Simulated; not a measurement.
All-electron atom: Kr4+ in [Ar] 3d10 4s1.75 4p2 4d0.25 (fractional occupations, a model configuration). All-electron calculation, Dirac Kohn-Sham, exchange-only PBE, spin-unpolarised, spherical densities, finite nucleus; open shells fill j = l - 1/2 first; Fermi nuclear charge, rms radius 4.1884 fm. Program: a radial shooting solver on a logarithmic mesh with Libxc functionals.

Normalised radial functions P(r) = r R(r) (large component), r in bohr:

```
   r/bohr * 3d5/2, o 4d3/2 (the largest magnitude, 1.34, reaches the edge; | marks zero, & curves that meet)
 0.003154                             &
 0.003585                             &
 0.004107                             &
 0.004705                             &
  0.00539                             &
 0.006176                             &
 0.007075                             &
 0.008106                             &
 0.009287                             &
  0.01064                             &
  0.01219                             &
  0.01397                             &
    0.016                             &
  0.01819                             &
  0.02083                             &
  0.02387                             &
  0.02735                             &
  0.03133                             &
   0.0359                             &
  0.04113                             o*
  0.04712                             o*
  0.05398                             o*
  0.06185                             |o*
  0.07085                             |o *
  0.08118                             |o  *
    0.093                             |o   *
   0.1057                             | o   *
   0.1211                             | o     *
   0.1387                             |  o      *
    0.159                             |   o       *
   0.1821                             |   o          *
   0.2086                             |    o            *
    0.239                             |     o              *
   0.2739                             |      o               *
   0.3138                             |      o                 *
   0.3595                             |      o                   *
   0.4118                             |      o                   *
   0.4718                             |     o                   *
   0.5406                             |   o                    *
   0.6144                             |  o                   *
   0.7039                             o                   *
   0.8064                           o |               *
   0.9239                        o    |            *
    1.059                     o       |         *
    1.213                  o          |      *
    1.389                o            |   *
    1.592               o             |  *
    1.824              o              |*
    2.089              o              |*
    2.394                o            *
    2.743                  o          *
    3.117                    o        *
    3.571                       o     *
    4.091                         o   *
    4.687                           o *
     5.37                            o*
    6.153                             &
    7.049                             &
```

3d5/2: eigenvalue -136.69 eV, 0 radial nodes, <r> = 0.554 bohr, 90 % of the charge inside 0.905 bohr. 4d3/2: eigenvalue -32.998 eV, 1 radial node at r = 0.714 bohr, <r> = 2.13 bohr, 90 % of the charge inside 3.19 bohr.

The calculation behind this took 0.17 s (wall time) on one thread (processor not recorded).
